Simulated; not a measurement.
The numbers below are computed, except where a source is named.
Ti III, 20 electrons, occupied as [Ar] 3d2. Code: a radial shooting solver on a logarithmic mesh with Libxc functionals. Model: non-relativistic Kohn-Sham, PBE, spin-polarised, spherical densities, point nucleus; open shells are filled with parallel spins first.

Radial electron density D(r) = 4 pi r^2 rho(r):

```
   r/bohr * D(r) (the largest magnitude, 27.9, reaches the edge; | marks zero)
 0.002277 |*
 0.002608 |*
 0.002965 |*
 0.003396 | *
  0.00386 | *
 0.004423 |  *
 0.005027 |   *
 0.005759 |    *
 0.006545 |     *
 0.007499 |      *
 0.008523 |        *
 0.009764 |          *
   0.0111 |            *
  0.01271 |               *
  0.01445 |                   *
  0.01656 |                      *
  0.01882 |                          *
  0.02156 |                               *
   0.0245 |                                   *
  0.02807 |                                        *
   0.0319 |                                            *
  0.03655 |                                               *
  0.04188 |                                                 *
   0.0476 |                                                  *
  0.05453 |                                                  *
  0.06198 |                                                *
    0.071 |                                             *
   0.0807 |                                          *
  0.09246 |                                       *
   0.1051 |                                     *
   0.1204 |                                      *
   0.1368 |                                        *
   0.1568 |                                             *
   0.1782 |                                                 *
   0.2041 |                                                     *
    0.232 |                                                      *
   0.2658 |                                                   *
   0.3021 |                                              *
   0.3461 |                                     *
   0.3934 |                            *
   0.4507 |                    *
   0.5122 |                *
   0.5868 |               *
   0.6723 |                *
   0.7641 |                  *
   0.8755 |                   *
    0.995 |                  *
     1.14 |                *
    1.296 |            *
    1.484 |        *
    1.687 |     *
    1.933 |  *
    2.197 | *
    2.517 |*
     2.86 *
    3.277 *
    3.725 *
    4.267 *
     4.85 *
    5.557 *
    6.315 *
```

D(r) has 3 maxima, at r = 0.0488, 0.228, 0.882 bohr, and minima at 0.110, 0.573 bohr, inside which lie 2.15, 10.46 electrons.

Time and hardware: the calculation behind this took 0.15 s on one thread (processor not recorded).
